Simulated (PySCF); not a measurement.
Spectrum to structure. Level of theory: PySCF 2.14.0, density-fitted response routines, TDDFT wB97X-D/def2-SVPD, vertical, gas phase, core orbitals frozen in the response. Geometries: GFN2-xTB, one conformer each.

```json
{"state": "S1", "E (eV)": "7.21", "f": "0.061"}
{"state": "S2", "E (eV)": "7.50", "f": "0.033"}
{"state": "S3", "E (eV)": "7.65", "f": "0.037"}
{"state": "S4", "E (eV)": "8.01", "f": "0.026"}
{"state": "S5", "E (eV)": "8.16", "f": "0.0070"}
{"state": "S6", "E (eV)": "8.37", "f": "0.073"}
{"state": "S7", "E (eV)": "8.40", "f": "0.013"}
{"state": "S8", "E (eV)": "8.48", "f": "0.0092"}
```

Orbital energies (eV): HOMO-3 -11.51, HOMO-2 -10.79, HOMO-1 -10.23, HOMO -9.74, LUMO 1.79, LUMO+1 2.19, LUMO+2 2.65.

Question: Which structure fits? All have the formula C4H9FSi.
A. `C/C([SiH3])=C\CF`
B. `C[Si@H]1C[C@H](F)C1`
C. `F[SiH]1CCCC1`
D. `C[C@@H]1[SiH2]C[C@H]1F`
E. `C=CC[Si@H](C)F`

Answer: D. Its S1 lies at 7.21 eV; the nearest of the others has S1 at 7.50 eV. S1 is HOMO→LUMO (88%). Löwdin shares by element: HOMO carbon 54% or more, silicon 22% (atoms not listed hold the other 23%); LUMO silicon 36%, hydrogen 23% or more, carbon 10% or more (atoms not listed hold the other 31%). At the same level the other candidates give, for their lowest levels:
- `C[Si@H]1C[C@H](F)C1`: 7.70 eV (f 0.010); 7.82 eV (f 0.118); 7.90 eV (f 0.011); 8.10 eV (f 0.043); 8.15 eV (f 0.029); T1 6.99 eV; HOMO -9.90, LUMO 2.16 eV
- `C=CC[Si@H](C)F`: 6.75 eV (f 0.218); 7.28 eV (f 0.044); 7.84 eV (f 0.100); 7.90 eV (f 0.003); 8.19 eV (f 0.004); T1 4.46 eV; HOMO -9.16, LUMO 1.72 eV
- `C/C([SiH3])=C\CF`: 6.89 eV (f 0.003); 6.91 eV (f 0.476); 7.08 eV (f 0.001); 7.73 eV (f 0.003); 7.85 eV (f 0.009); T1 4.31 eV; HOMO -9.30, LUMO 1.55 eV
- `F[SiH]1CCCC1`: 7.50 eV (f 0.005); 8.18 eV (f 0.004); 8.20 eV (f 0.010); 8.52 eV (f 0.058); 8.81 eV (f 0.067); T1 7.17 eV; HOMO -10.00, LUMO 2.21 eV
Triplets come from the Tamm–Dancoff approximation.

Run times: 5 timed runs behind this (TDDFT wB97X-D/def2-SVPD; inputs of 15 atoms) needed 32 to 56 s of wall time each (median 39 s), on one thread of Arm Neoverse V1 or Intel Xeon Platinum 8259CL (where recorded). Some hosts were shared with other jobs.
